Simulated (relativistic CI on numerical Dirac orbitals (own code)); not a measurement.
Radial Dirac CI calculation of Rg2+.

Command:

```sh
python run_levels.py task.json out
```

Input:

```
atom Rg  Z=111  charge=2  electrons=109
nucleus A=282  rms_radius_fm=7.8679
hamiltonian dirac-coulomb  breit=on  qed=on  c_scale=1
orbitals kli  potential=per-configuration
slater_scale 1
correlation none
mixing on
grid step=0.0125 r_max=107.9
scf mixing=0.1 start=green max_iterations=150 tolerance=2e-08 node_fill=0.05
configurations
  [Rn] 5f14 6d7 7s2
  [Rn] 5f14 6d8 7s
  [Rn] 5f14 6d9
end
```

Output:

```
SCF 1: [Rn] 5f14 6d7 7s2
 iter      energy (Ha)   residual   last orbital (Ha)
    1    -46051.087356   3.32e+00     -2.03126
    2    -46071.648414   2.88e+00     -1.81558
    3    -46114.971730   7.45e-01     -1.09119
    4    -46115.126533   7.54e-01     -1.09859
    5    -46115.810689   6.47e-01     -1.09076
    6    -46118.164229   9.16e-02     -1.21665
    7    -46118.165616   1.21e-01     -1.21814
    8    -46118.190173   4.46e-02     -1.12284
    9    -46118.190166   4.47e-02     -1.12269
   10    -46118.185127   2.35e-02     -1.17822
   11    -46118.179100   1.53e-02     -1.25487
   12    -46118.184294   9.33e-03     -1.24242
   13    -46118.186975   2.35e-02     -1.27022
   14    -46118.186922   5.93e-04     -1.21949
   15    -46118.186957   1.39e-03     -1.22343
   16    -46118.187017   3.46e-04     -1.22064
   17    -46118.187013   2.19e-05     -1.22058
   18    -46118.187015   3.28e-05     -1.22057
   19    -46118.187009   1.08e-05     -1.22059
   20    -46118.187009   3.36e-06     -1.22059
   21    -46118.187008   4.60e-06     -1.22059
   22    -46118.187008   3.42e-06     -1.22059
   23    -46118.187009   1.45e-06     -1.22059
   24    -46118.187009   9.19e-07     -1.22059
   25    -46118.187009   2.18e-07     -1.22059
   26    -46118.187009   1.90e-07     -1.22059
   27    -46118.187009   1.59e-07     -1.22059
   28    -46118.187009   2.53e-09     -1.22059
SCF 2: [Rn] 5f14 6d8 7s
 iter      energy (Ha)   residual   last orbital (Ha)
    1    -46049.950833   3.33e+00     -2.03126
    2    -46070.931405   2.88e+00     -1.81060
    3    -46114.885075   7.45e-01     -1.07388
    4    -46115.144837   7.59e-01     -1.08521
    5    -46117.248450   3.88e-01     -1.10379
    6    -46118.211918   6.88e-02     -1.17073
    7    -46118.229554   6.27e-02     -1.17304
    8    -46118.228918   2.67e-02     -1.16287
    9    -46118.229671   2.44e-02     -1.16345
   10    -46118.235963   4.97e-04     -1.17011
   11    -46118.235478   2.86e-03     -1.16946
   12    -46118.236121   3.73e-04     -1.16991
   13    -46118.236211   2.49e-05     -1.17006
   14    -46118.236217   2.07e-05     -1.17008
   15    -46118.236212   1.59e-05     -1.17007
   16    -46118.236208   2.06e-06     -1.17008
   17    -46118.236208   8.03e-07     -1.17008
   18    -46118.236208   2.77e-07     -1.17008
   19    -46118.236208   7.64e-09     -1.17008
SCF 3: [Rn] 5f14 6d9
 iter      energy (Ha)   residual   last orbital (Ha)
    1    -46048.727003   3.34e+00     -2.77470
    2    -46070.133069   2.88e+00     -2.36648
    3    -46114.747752   7.42e-01     -1.02210
    4    -46115.037279   7.56e-01     -1.04000
    5    -46118.135412   2.08e-01     -1.13878
    6    -46118.191599   1.34e-01     -1.11896
    7    -46118.215857   5.72e-02     -1.06612
    8    -46118.224952   3.77e-02     -1.07141
    9    -46118.237150   7.03e-03     -1.08854
   10    -46118.236379   2.37e-03     -1.08671
   11    -46118.236174   7.94e-05     -1.08497
   12    -46118.236150   2.71e-05     -1.08495
   13    -46118.236157   3.63e-07     -1.08497
   14    -46118.236157   3.30e-07     -1.08497
   15    -46118.236157   6.29e-07     -1.08497
   16    -46118.236157   1.31e-08     -1.08497
orbital energies (Ha): 5f5/2 -3.5301  5f7/2 -3.3191  6s -5.6786  6p1/2 -4.3420  6p3/2 -2.8634  6d3/2 -1.3336  6d5/2 -1.2137  7s -1.2206
configuration averages (Ha): Dirac-Coulomb, Breit, QED
  6d7 7s2                     -46118.187009   76.620377   54.330801
  6d8 7s                      -46118.236208   76.618821   54.328049
  6d9                         -46118.236157   76.617344   54.325446
levels: no., configuration, term, J, E (cm-1), weight
   1 6d8 7s                 4F   9/2              0.0  0.88
   2 6d9                    2D   5/2           1939.1  0.30
   3 6d7 7s2                2P   3/2           2862.9  0.29
   4 6d7 7s2                4F   9/2           3982.6  0.67
   5 6d8 7s                 4F   7/2           9494.5  0.66
   6 6d8 7s                 4P   5/2          17093.9  0.42
   7 6d8 7s                 2D   3/2          17890.5  0.27
   8 6d7 7s2                4F   7/2          22268.7  0.80
   9 6d8 7s                 4F   5/2          23109.6  0.66
  10 6d7 7s2                2P   1/2          23633.7  0.29
  11 6d9                    2D   5/2          25607.4  0.43
  12 6d8 7s                 2F   7/2          26533.1  0.55
  13 6d8 7s                 4P   1/2          27045.4  0.55
  14 6d7 7s2                4F   3/2          28119.0  0.33
lowest total energy -45987.424608 Ha
end: converged
```

Against the reference input this run has: SCF mixing 0.1, nuclear radius 7.8679 fm. The reference run ends at -46037.750239 Ha with Breit and QED terms. With a changed speed of light or nuclear radius the levels are not those of the real ion, and the QED model is not rescaled.

With so few configurations and no correlation the model can put configurations in the wrong order. Terms and fine structure of an open d or f shell near neutrality can be off by tens of per cent either way.
